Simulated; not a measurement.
Values are calculated unless marked as measured or tabulated.
All-electron atom: Og I in [Rn] 5f14 6d10 7s2 7p6 (a chosen configuration; the ground configuration is not known).

Level of theory: scalar-relativistic Kohn-Sham, PBE, spin-polarised, spherical densities, finite nucleus; Fermi nuclear charge, rms radius 6.14 fm (estimated from 0.836 A^(1/3) + 0.57 fm) (a radial shooting solver on a logarithmic mesh with Libxc functionals).

Energy parts (hartree):
| part | energy |
|---|---|
| total | -54157.1532 |
| kinetic | 75574.4539 |
| electron-nucleus | -147804.6111 |
| Hartree | 18829.2594 |
| exchange-correlation | -756.2554 |

Orbitals (lengths in bohr, moments of r in powers of bohr; <r^-3> diverges for s and p1/2; r(max) is where P^2 peaks):
orbital  occ.  eigenvalue (hartree)    r(max)  <r^-3>   <1/r>
1s          2             -8183.804  0.004488       -   217.3
2s          2             -1713.506   0.03068       -   51.20
2p          6             -1232.497   0.02960  151000   33.78
3s          2             -465.7255   0.08998       -   17.90
3p          6             -338.3948    0.1006   40700   13.26
3d         10             -269.7669   0.08394    3268   11.78
4s          2             -137.1903    0.2001       -   7.769
4p          6             -96.10248    0.2291   12100   6.068
4d         10             -70.06738    0.2324   922.7   5.389
4f         14             -47.01771    0.1949   216.4   5.008
5s          2             -37.95822    0.3962       -   3.700
5p          6             -24.09003    0.4618    3602   2.938
5d         10             -14.39893    0.5062   247.7   2.519
5f         14              -5.69295    0.5453   45.67   2.113
6s          2              -8.14826    0.7669       -   1.741
6p          6              -4.11511    0.9350   835.8   1.332
6d         10              -1.32646     1.147   41.28  0.9999
7s          2              -1.02043     1.615       -  0.7268
7p          6              -0.26144     2.264   93.26  0.4688

The highest occupied level is 7p at -7.114 eV. The density falls to 0.001 e/bohr^3 at r = 4.78 bohr. The electron density at the nucleus is 7.185e+07 e/bohr^3 (large components only).

Run time: the calculation behind this took 0.42 s on one thread (processor not recorded).
